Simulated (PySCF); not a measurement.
NMR parameters of TaCpMe4

TaCpMe4, C9H17Ta, point group C1.

Geometry:
| atom | x (Å) | y (Å) | z (Å) |
| --- | --- | --- | --- |
| Ta1 | 0.031 | -0.037 | -0.196 |
| C2 | -1.075 | 0.921 | 1.836 |
| C3 | 0.295 | 1.275 | 1.889 |
| C4 | 1.052 | 0.082 | 2.021 |
| C5 | 0.143 | -1.010 | 2.049 |
| C6 | -1.170 | -0.487 | 1.935 |
| H7 | -1.906 | 1.611 | 1.704 |
| H8 | 0.700 | 2.283 | 1.818 |
| H9 | 2.137 | 0.014 | 2.081 |
| H10 | 0.408 | -2.063 | 2.129 |
| H11 | -2.089 | -1.069 | 1.897 |
| C12 | 2.095 | -0.025 | -0.957 |
| H13 | 2.083 | -0.122 | -2.057 |
| H14 | 2.684 | -0.869 | -0.559 |
| H15 | 2.631 | 0.907 | -0.711 |
| C16 | 0.019 | 1.921 | -1.204 |
| H17 | -0.899 | 2.496 | -0.999 |
| H18 | 0.073 | 1.757 | -2.294 |
| H19 | 0.881 | 2.549 | -0.920 |
| C20 | -1.942 | -0.145 | -1.169 |
| H21 | -2.518 | -1.029 | -0.848 |
| H22 | -1.801 | -0.217 | -2.261 |
| H23 | -2.558 | 0.748 | -0.972 |
| C24 | 0.129 | -2.106 | -0.935 |
| H25 | 0.188 | -2.095 | -2.038 |
| H26 | -0.760 | -2.695 | -0.655 |
| H27 | 1.019 | -2.639 | -0.563 |

GIAO calculations in PySCF on the PBE0-D3(BJ)/def2-SVP structure: isolated species, scalar relativity only through the core potential, equivalent atoms averaged; basis pcSseg-1 (def2-TZVP on Ta).

Question: Give the isotropic shieldings (ppm) with KT2, PBE0.

Answer: 
| atoms | environment | KT2 | PBE0 |
| --- | --- | --- | --- |
| C2/C3/C4/C5/C6 | carbon bonded to 2 C, Ta, H | 78.0 | 70.2 |
| C12/C16/C20/C24 | carbon bonded to Ta, 3 H | 129.9 | 134.6 |
| H7/H8/H9/H10/H11 | hydrogen on a carbon bonded to 2 C, Ta | 25.06 | 25.01 |
| H13/H14/H15/H17/H18/H19/H21/H22/H23/H25/H26/H27 | hydrogen on a carbon bonded to Ta | 29.79 | 30.23 |
| HOMO–LUMO gap (eV) | – | 2.66 | 4.87 |

Question: And the chemical shifts, against references computed in the same way?

Answer: 
| atoms | nucleus, reference | KT2 | PBE0 |
| --- | --- | --- | --- |
| C2/C3/C4/C5/C6 | $^{13}$C, TMS | 105.2 | 114.2 |
| C12/C16/C20/C24 | $^{13}$C, TMS | 53.3 | 49.8 |
| H7/H8/H9/H10/H11 | $^{1}$H, TMS | 6.11 | 6.26 |
| H13/H14/H15/H17/H18/H19/H21/H22/H23/H25/H26/H27 | $^{1}$H, TMS | 1.39 | 1.04 |

Question: Which part of the shielding of C2/C3/C4/C5/C6 depends on the functional?

Answer: Diamagnetic: KT2 256, PBE0 256 ppm; paramagnetic: KT2 -178, PBE0 -186 ppm. The diamagnetic part, set mainly by inner electrons, hardly moves; the paramagnetic part goes with low-lying magnetically allowed excitations and carries the spread.

Ta is described by an effective core potential, so it has no shielding of its own here; spin–orbit effects on the atoms bonded to it, which can be large, are absent, and the values of these neighbours are rough.

Wall times with 27 atoms in the input: KT2/pcSseg-1 Ta:def2-TZVP NMR shielding, 50 s; PBE0/pcSseg-1 Ta:def2-TZVP NMR shielding, 53 s. They ran on 2 threads of Intel Xeon 6975P-C. Each time covers all that its run computed. The hosts were shared with other jobs.
